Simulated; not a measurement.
Coulomb parameter of the 5f shell of the californium ion Cf3+ in the model configuration [Rn] 5f8 7p1, as a second difference U = [E(n + 1) + E(n - 1) - 2 E(n)] / (1)^2 with all orbitals relaxed. "Bare": the charge of the atom changes with n. "Screened": the 7p shell takes up the change at fixed total charge, which measures U(5f,5f) + U(7p,7p) - 2 U(5f,7p). Calculated with a radial shooting solver on a logarithmic mesh with Libxc functionals: Dirac Kohn-Sham, BLYP, spin-unpolarised, spherical densities, point nucleus; open shells are shared between the two j in proportion to 2j + 1.

| case | configuration | E - E(n) (eV) |
|---|---|---|
| start | [Rn] 5f8 7p1 | 0.000 |
| bare +1 | [Rn] 5f9 7p1 | -32.515 |
| bare -1 | [Rn] 5f7 7p1 | 48.291 |
| screened +1 | [Rn] 5f9 | -17.647 |
| screened -1 | [Rn] 5f7 7p2 | 23.752 |

U(bare) = 15.776 eV, U(screened by 7p) = 6.105 eV.

Cost: 5 timed runs behind this needed 0.17 to 0.19 s of wall time each (median 0.19 s), on one thread (processor not recorded).
